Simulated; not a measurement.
Species: Pm IV. Configuration: [Kr] 4d10 4f4 5s1 5p6 6s1 (not the ground configuration). Calculated with a radial shooting solver on a logarithmic mesh with Libxc functionals: scalar-relativistic Kohn-Sham, BLYP, spin-polarised, spherical densities, finite nucleus; open shells are filled with parallel spins first (spin-orbit coupling, left out, can overturn this in heavy ions); Fermi nuclear charge, rms radius 4.962 fm.

Radial electron density D(r) = 4 pi r^2 rho(r):

r (bohr),D(r) (e/bohr),spin D(r)
0.001287,5.142,0.00290
0.001486,6.494,0.00365
0.00173,8.275,0.00463
0.002014,10.49,0.00585
0.002326,13.07,0.00725
0.002708,16.37,0.00903
0.003128,20.13,0.0110
0.003641,24.81,0.0135
0.004205,29.97,0.0161
0.004895,36.15,0.0191
0.005699,43.02,0.0222
0.006581,50.00,0.0252
0.007662,57.56,0.0279
0.008849,64.54,0.0298
0.0103,71.17,0.0307
0.01199,76.46,0.0298
0.01385,79.69,0.0270
0.01612,80.87,0.0219
0.01862,79.85,0.0154
0.02168,77.05,0.00797
0.02524,73.66,0.00203
0.02914,71.45,0.000415
0.03393,71.93,0.00574
0.03918,76.14,0.0188
0.04562,84.46,0.0397
0.05268,94.24,0.0606
0.06133,103.2,0.0743
0.0714,106.9,0.0695
0.08245,103.6,0.0458
0.09599,94.27,0.0134
0.1109,84.54,0.00332
0.1291,79.27,0.0490
0.1502,82.12,0.171
0.1735,89.25,0.346
0.202,93.27,0.565
0.2333,87.01,0.814
0.2716,69.70,1.20
0.3136,50.72,1.80
0.3651,38.03,2.69
0.4251,36.69,3.65
0.4909,41.00,4.33
0.5715,42.80,4.56
0.66,37.97,4.41
0.7684,28.30,4.16
0.8945,19.05,3.97
1.033,13.43,3.73
1.203,10.39,3.21
1.389,8.545,2.41
1.617,6.466,1.49
1.882,4.254,0.820
2.174,2.534,0.548
2.531,1.394,0.507
2.923,0.8264,0.500
3.402,0.4909,0.405
3.929,0.2723,0.254
4.574,0.1168,0.114
5.325,0.03688,0.0367
6.15,0.008873,0.00886
7.16,0.001321,0.00132
8.269,0.0001413,0.000141

D(r) has 4 maxima, at r = 0.0161, 0.0714, 0.200, 0.553 bohr, and minima at 0.0308, 0.132, 0.402 bohr, inside which lie 1.94, 11.18, 29.20 electrons.

The calculation behind this took 0.32 s of wall time on one thread (processor not recorded).
